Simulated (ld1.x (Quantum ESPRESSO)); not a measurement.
## Scattering properties, TM semilocal potential for Ra (Z = 88)

Ra, norm-conserving Troullier–Martins (semilocal form), made with ld1.x (Quantum ESPRESSO) 7.5 (PBE, scalar-relativistic). Core [Rn], reference 6d0 7s1.75 7p0.25. Waves: 7s (bound): rc 3.85 bohr; 7p (bound): rc 4.20 bohr; 6d (bound, empty): rc 3.90 bohr. Local part: the d channel. Core correction: a·sin(br)/r model core, default radius (core density twice the valence density).

The phase is arctan(r·u′/u) with u = r·R(r), unwrapped; energies in Ry, scanned from -2 to 5 Ry. A pole is an energy at which the radial function vanishes at the test radius. The pseudo phase is shifted by a multiple of π to meet the all-electron one at the reference energy, and phase errors are pseudo minus all-electron; the curves can meet again beyond the range given. Levels narrower than the energy grid can be missing from the lists of poles.

```tsv
channel	radius (bohr)	reference energy (Ry)	poles, all-electron	poles, pseudo	unbroken range about the reference energy with phases within 0.05 rad	phase error 1 Ry above the reference energy (rad)
s	4.56	-0.26	0.42, 3.51	0.38, 2.29, 4.62	below 0.9	-0.034
p	4.56	-0.09	-1.22, 1.18, 4.56	0.50, 2.06, 4.85	-1.0 to 0.1	-2.245
d	4.56	-0.11	0.18, 2.49	0.18, 2.37	below 0.9	-0.034
```

Phases in the p channel:

```
E (Ry)  all-electron   pseudo
 -2.00         1.396   -1.738
 -1.76         1.378   -1.750
 -1.52         1.346   -1.765
 -1.28         0.812   -1.785
 -1.04        -1.763   -1.811
 -0.80        -1.822   -1.849
 -0.56        -1.890   -1.908
 -0.32        -2.010   -2.020
 -0.08        -2.317   -2.317
  0.16        -3.389   -3.569
  0.40        -4.276   -4.544
  0.64        -4.527   -4.970
  0.88        -4.635   -6.613
  1.12        -4.700   -7.518
  1.36        -4.749   -7.689
  1.60        -4.794   -7.768
  1.84        -4.846   -7.817
  2.08        -4.920   -7.856
  2.32        -5.061   -7.892
  2.56        -5.510   -7.932
  2.80        -6.953   -7.986
  3.04        -7.503   -8.086
  3.28        -7.658   -8.425
  3.52        -7.730  -10.223
  3.76        -7.774  -10.746
  4.00        -7.804  -10.867
  4.24        -7.828  -10.922
  4.48        -7.848  -10.957
  4.72        -7.866  -10.983
  4.96        -7.884  -11.006
```

Cost: the run behind this took 2.4 s of wall time on one thread (processor not recorded).
